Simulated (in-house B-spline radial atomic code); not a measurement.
Orbital energies and mean radii along the 73-electron series, configuration [Xe] 4f14 5d5. The effective charge is n√(-2ε), a non-relativistic measure. Computed with an all-electron radial atomic-structure program (B-spline basis): Dirac-Hartree-Fock, average of the configuration, finite nuclei.

For ions that NIST doesn't list, the configuration is carried over from the isoelectronic series.

| ion | Z | energy of 5p1/2 (Eh) | mean radius of 5p1/2 (bohr) | energy of 5d3/2 (Eh) | mean radius of 5d3/2 (bohr) | effective charge of 5p1/2 |
| --- | --- | --- | --- | --- | --- | --- |
| Cn39+ | 112 | -68.988 | 0.43965 | -53.241 | 0.51378 | 58.731 |
| Fl41+ | 114 | -75.088 | 0.42335 | -57.816 | 0.49677 | 61.273 |
| Mc42+ | 115 | -78.262 | 0.41549 | -60.171 | 0.48868 | 62.555 |
| Lv43+ | 116 | ? | ? | ? | ? | ? |
| Ts44+ | 117 | ? | ? | ? | ? | ? |
| Og45+ | 118 | -88.31 | 0.39294 | -67.504 | 0.4659 | 66.449 |

Q: Fill in the row of Lv43+.

A: energy of 5p1/2 (Eh): -81.522; mean radius of 5p1/2 (bohr): 0.40781; energy of 5d3/2 (Eh): -62.57; mean radius of 5d3/2 (bohr): 0.48084; effective charge of 5p1/2: 63.844.

Q: Fill in the row of Ts44+.

A: energy of 5p1/2 (Eh): -84.87; mean radius of 5p1/2 (bohr): 0.40029; energy of 5d3/2 (Eh): -65.014; mean radius of 5d3/2 (bohr): 0.47325; effective charge of 5p1/2: 65.142.

Q: How does the screening of 5p1/2 change?

A: Z less the effective charge goes from 53.27 at Z = 112 to 51.55 at Z = 118.

Run times: 6 timed runs behind this took 0.72 to 1.9 s of wall time each (median 1.4 s), on one thread (processor not recorded).
